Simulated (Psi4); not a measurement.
CH₃Se, charge -1, singlet, at a GFN2-xTB geometry (a state made from the parent by changing its charge) (a gas-phase anion, which may not be bound at this level); BHHLYP/3-21G in Psi4.

The Psi4 input:
```
memory 2 GB

molecule {
-1 1
C    -1.51229623    0.01795864   -0.02121827
Se    0.43130455   -0.00512178    0.00605142
H    -1.85964116   -0.61033963   -0.83832476
H    -1.84943331    1.04165976   -0.16765882
H    -1.88150295   -0.36493157    0.92754498
}

set {
  basis 3-21g
}

energy('bhhlyp')
print_variables()
```

The log (banner, timings and long lists left out):

```
   => Loading Basis Set <=

    Name: 3-21G
    Role: ORBITAL
    Keyword: BASIS

         ---------------------------------------------------------
                                   SCF
               by Justin Turney, Rob Parrish, Andy Simmonett
                          and Daniel G. A. Smith
                              RKS Reference
         ---------------------------------------------------------

  ==> Geometry <==

    Molecular point group: cs
    Full point group: C1v

    Geometry (in Angstrom), charge = -1, multiplicity = 1:

       Center              X                  Y                   Z               Mass
    ------------   -----------------  -----------------  -----------------  -----------------
         C            0.028381261272     1.624883226650     0.000000000000    12.000000000000
         SE          -0.005567483413    -0.318749407499     0.000000000000    79.916521800000
         H            0.549138151467     1.967129840714    -0.891487379024     1.007825032230
         H            0.549138151467     1.967129840714     0.891487379024     1.007825032230
         H           -0.994727799035     1.994095997658     0.000000000000     1.007825032230

  Running in cs symmetry.

  Rotational constants: A =      5.26164  B =      0.31671  C =      0.31671 [cm^-1]
  Rotational constants: A = 157739.93882  B =   9494.77829  C =   9494.77829 [MHz]
  Nuclear repulsion =   86.638089765408708

  Charge       = -1
  Multiplicity = 1
  Electrons    = 44
  Nalpha       = 22
  Nbeta        = 22

  ==> Algorithm <==

  SCF Algorithm Type is DF.
  DIIS enabled.
  MOM disabled.
  Fractional occupation disabled.
  Guess Type is SAD.
  Energy threshold   = 1.00e-06
  Density threshold  = 1.00e-06
  Integral threshold = 1.00e-12

  ==> Primary Basis <==

  Basis Set: 3-21G
    Blend: 3-21G
    Number of shells: 21
    Number of basis functions: 38
    Number of Cartesian functions: 38
    Spherical Harmonics?: false
    Max angular momentum: 2

  ==> DFT Potential <==

   => LibXC <=

    Version 7.1.2
    S. Lehtola, C. Steigemann, M. J. T. Oliveira, and M. A. L. Marques,  SoftwareX 7, 1–5 (2018) (10.1016/j.softx.2017.11.002)

   => Composite Functional: BHANDHLYP <=

    BHandHLYP Hyb-GGA Exchange-Correlation Functional

    A. D. Becke,  J. Chem. Phys. 98, 1372 (1993) (10.1063/1.464304)
    Defined through Gaussian implementation.

    Deriv               =              1
    GGA                 =           TRUE
    Meta                =          FALSE

    Exchange Hybrid     =           TRUE
    MP2 Hybrid          =          FALSE

   => Exchange Functionals <=

    0.5000         Becke 88

   => Exact (HF) Exchange <=

    0.5000               HF

   => Correlation Functionals <=

    1.0000   Lee, Yang & Parr

   => LibXC Density Thresholds  <==

    XC_HYB_GGA_XC_BHANDHLYP:  1.00E-15

   => Molecular Quadrature <=

    Radial Scheme          =       TREUTLER
    Pruning Scheme         =           NONE
    Nuclear Scheme         =       TREUTLER

    Blocking Scheme        =         OCTREE
    BS radius alpha        =              1
    Pruning alpha          =              1
    Radial Points          =             75
    Spherical Points       =            302
    Total Points           =         107023
    Total Blocks           =            866
    Max Points             =            256
    Max Functions          =             38
    Weights Tolerance      =       1.00E-15

   => Loading Basis Set <=

    Name: (3-21G AUX)
    Role: JKFIT
    Keyword: DF_BASIS_SCF

  ==> Integral Setup <==

  SCF_SUBTYPE=INCORE selected. In-core MEM_DF algorithm will be used.
  Using in-core AOs.

  ==> MemDFJK: Density-Fitted J/K Matrices <==

    J tasked:                   Yes
    K tasked:                   Yes
    wK tasked:                   No
    Algorithm:                 Core
    Schwarz Cutoff:           1E-12
    Mask sparsity (%):       0.6925
    Fitting Condition:        1E-10

   => Auxiliary Basis Set <=

  Basis Set: (3-21G AUX)
    Blend: DEF2-UNIVERSAL-JKFIT
    Number of shells: 103
    Number of basis functions: 520
    Number of Cartesian functions: 520
    Spherical Harmonics?: false
    Max angular momentum: 5

  Minimum eigenvalue in the overlap matrix is 6.6379966902E-03.
  Reciprocal condition number of the overlap matrix is 1.7447106973E-03.
    Using symmetric orthogonalization.

  ==> Pre-Iterations <==

  SCF Guess: Superposition of Atomic Densities via on-the-fly atomic UHF (no occupation information).

   -------------------------
    Irrep   Nso     Nmo
   -------------------------
     A'        28      28
     A"        10      10
   -------------------------
    Total      38      38
   -------------------------

  ==> Iterations <==

                           Total Energy        Delta E     RMS |[F,P]|

   @DF-RKS iter SAD: -2426.90132640921820   -2.42690e+03   0.00000e+00
   @DF-RKS iter   1: -2429.47693623465466   -2.57561e+00   2.79008e-02 DIIS/ADIIS
   @DF-RKS iter   2: -2429.76335763508541   -2.86421e-01   1.24840e-02 DIIS/ADIIS
   @DF-RKS iter   3: -2429.84735122015809   -8.39936e-02   1.12469e-03 DIIS/ADIIS
   @DF-RKS iter   4: -2429.84808395482332   -7.32735e-04   1.69759e-04 DIIS/ADIIS
   @DF-RKS iter   5: -2429.84809889658072   -1.49418e-05   7.68439e-05 DIIS
   @DF-RKS iter   6: -2429.84810233451344   -3.43793e-06   3.99978e-06 DIIS
   @DF-RKS iter   7: -2429.84810236430258   -2.97891e-08   4.15955e-07 DIIS
  Energy and wave function converged.

  ==> Post-Iterations <==

   Electrons on quadrature grid:
      Ntotal   =   44.0000096503 ; deviation = 9.650e-06

    Orbital Energies [Eh]
    ---------------------

    Doubly Occupied:

       1Ap  -453.279983     2Ap   -58.422401     3Ap   -52.185852
       1App  -52.182601     4Ap   -52.182601     5Ap   -10.320127
       6Ap    -7.829684     7Ap    -5.670284     2App   -5.657016
       8Ap    -5.657016     9Ap    -1.862620     3App   -1.856602
      10Ap    -1.856602     4App   -1.844443    11Ap    -1.844442
      12Ap    -0.604017    13Ap    -0.403653     5App   -0.271325
      14Ap    -0.271325    15Ap    -0.118301     6App    0.025989
      16Ap     0.025989

    Virtual:

      17Ap     0.344607    18Ap     0.405312     7App    0.426874
      19Ap     0.426874    20Ap     0.836423     8App    0.877253
      21Ap     0.877253    22Ap     0.885668     9App    1.025679
      23Ap     1.025679    24Ap     1.073038    10App    1.347630
      25Ap     1.347631    26Ap     1.358379    27Ap     1.995868
      28Ap    17.207931

    Final Occupation by Irrep:
             Ap   App
    DOCC [    16,    6 ]
    NA   [    16,    6 ]
    NB   [    16,    6 ]

  @DF-RKS Final Energy: -2429.84810236430258

   => Energetics <=

    Nuclear Repulsion Energy =             86.6380897654087079
    One-Electron Energy =               -3570.5655797734607404
    Two-Electron Energy =                1102.0133630606087536
    DFT Exchange-Correlation Energy =     -47.9339754168592833
    Empirical Dispersion Energy =           0.0000000000000000
    VV10 Nonlocal Energy =                  0.0000000000000000
    Total Energy =                      -2429.8481023643025765

Computation Completed

Properties will be evaluated at   0.000000,   0.000000,   0.000000 [a0]

Properties computed using the SCF density matrix

 Multipole Moments:

 ------------------------------------------------------------------------------------
     Multipole            Electronic (a.u.)      Nuclear  (a.u.)        Total (a.u.)
 ------------------------------------------------------------------------------------

 L = 1.  Multiply by 2.5417464519 to convert [e a0] to [Debye]
 Dipole X            :         -0.1526452            0.1597605            0.0071153
 Dipole Y            :         -8.7392483            9.1466055            0.4073572
 Dipole Z            :          0.0000000            0.0000000            0.0000000
 Magnitude           :                                                    0.4074193

 ------------------------------------------------------------------------------------

  Variable Map:
  ----------------------------------------------------------------------------
  "CURRENT ENERGY"              =>   -2429.848102364303
  "CURRENT REFERENCE ENERGY"    =>   -2429.848102364303
  "DD SOLVATION ENERGY"         =>       0.000000000000
  "DFT FUNCTIONAL TOTAL ENERGY" =>   -2429.848102364303
  "DFT TOTAL ENERGY"            =>   -2429.848102364303
  "DFT VV10 ENERGY"             =>       0.000000000000
  "DFT XC ENERGY"               =>     -47.933975416859
  "GRID ELECTRONS ALPHA"        =>      22.000004825171
  "GRID ELECTRONS BETA"         =>      22.000004825171
  "GRID ELECTRONS TOTAL"        =>      44.000009650342
  "NUCLEAR REPULSION ENERGY"    =>      86.638089765409
  "ONE-ELECTRON ENERGY"         =>   -3570.565579773461
  "PCM POLARIZATION ENERGY"     =>       0.000000000000
  "PE ENERGY"                   =>       0.000000000000
  "SCF ITERATION ENERGY"        =>   -2429.848102364303
  "SCF ITERATIONS"              =>       7.000000000000
  "SCF TOTAL ENERGY"            =>   -2429.848102364303
  "TWO-ELECTRON ENERGY"         =>    1102.013363060609
  "XC GRID RADIAL POINTS"       =>      75.000000000000
  "XC GRID SPHERICAL POINTS"    =>     302.000000000000
  "XC GRID TOTAL POINTS"        =>  107023.000000000000

  Array Variable Map:
  ----------------------------------------------------------------------------
  "CURRENT DIPOLE"              =>       0.007115298702 ... 0.000000000000 1 by 3
  "SCF DIPOLE"                  =>       0.007115298702 ... 0.000000000000 1 by 3
  "SCF TOTAL ENERGIES"          =>   -2426.901326409218 ... -2429.848102364303 1 by 8
```
